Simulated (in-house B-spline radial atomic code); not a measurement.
Removal energies of one electron outside the [Ar] 3d10 4s2 4p6 core along the 37-electron series, with the parts due to correlation (partial-wave tail included) and to Breit and QED terms, both contained in the total; recoil is left out. Computed with an all-electron radial atomic-structure program (B-spline basis): frozen-core Dirac-Hartree-Fock with a screened correlation potential.

| ion | Z | removal energy of 4d3/2 (eV) | correlation part of 4d3/2 (eV) | Breit and QED part of 4d3/2 (eV) | removal energy of 4d5/2 (eV) | correlation part of 4d5/2 (eV) | Breit and QED part of 4d5/2 (eV) |
| --- | --- | --- | --- | --- | --- | --- | --- |
| Fm63+ | 100 | 4247.22 | 3.3166 | -3.957 | 4154.06 | 3.1026 | -2.651 |
| Md64+ | 101 | 4373.73 | 3.3283 | -4.1348 | 4275.77 | 3.1075 | -2.7741 |
| No65+ | 102 | 4502.18 | 3.3398 | -4.3177 | 4399.23 | 3.1121 | -2.9009 |
| Lr66+ | 103 | 4632.57 | 3.3512 | -4.5061 | 4524.44 | 3.1164 | -3.0317 |
| Rf67+ | 104 | 4764.91 | 3.3626 | -4.6999 | 4651.41 | 3.1204 | -3.1658 |

Cost: 5 timed runs behind this took 65 s to 2.9 min of wall time each (median 1.8 min), on one thread (processor not recorded).
